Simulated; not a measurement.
Reactions of `CO[Si]F`.

Computed with an electronic-structure code on PBE0-D4/def2-TZVP structures; ΔE is electronic, products minus reactants. CCSD(T)/CBS adds triple-zeta CCSD(T) − MP2 to the extrapolated MP2 energy (def2 sets, frozen cores). This one scheme is used for every species. def2 core potentials past Kr. For Br, Mg, Sn outer-core shells are correlated without core-valence functions, which leaves a few kJ/mol of doubt a bond. Scalar relativity is left out up to krypton. Each species was taken in one conformer, which may not be the lowest.

Order these by ΔE at CCSD(T)/CBS, lowest first. (Estimate.)
A. `CO[Si]F` + `[OH][SnH2][F]` → `CO[Si]O` + `[F][SnH2][F]`
B. `CO[Si]F` + `[CH3][SnH]([OH])[F]` → `CO[Si]C` + `[OH][SnH]([F])[F]`
C. `CO[Si]F` + `N=C(O)Cl` → `F[Si]Cl` + `COC(=N)O`
D. `CO[Si]F` + `C[O][AlH][Br]` → `F[Si]Br` + `C[O][AlH][O]C`
E. `CO[Si]F` + `OB(S)S` → `F[Si]S` + `COB(O)S`
F. `CO[Si]F` + `C[O][Mg][O][SiH3]` → `F[Si]O[SiH3]` + `C[O][Mg][O]C`

C (-17.2 kJ/mol), E (-5.9 kJ/mol), A (+10.0 kJ/mol), F (+33.4 kJ/mol), D (+62.0 kJ/mol), B (+138.2 kJ/mol).

Largest T1 diagnostic: 0.015, for `F[Si]S`.

Wall times of runs on species here: PBE0-D4/def2-TZVP vibrational analysis (17 runs), 9.5 s to 2.7 min each. They ran on 2 to 4 threads of various AMD EPYC and Arm Neoverse processors (where recorded). Some shared hosts; development build.
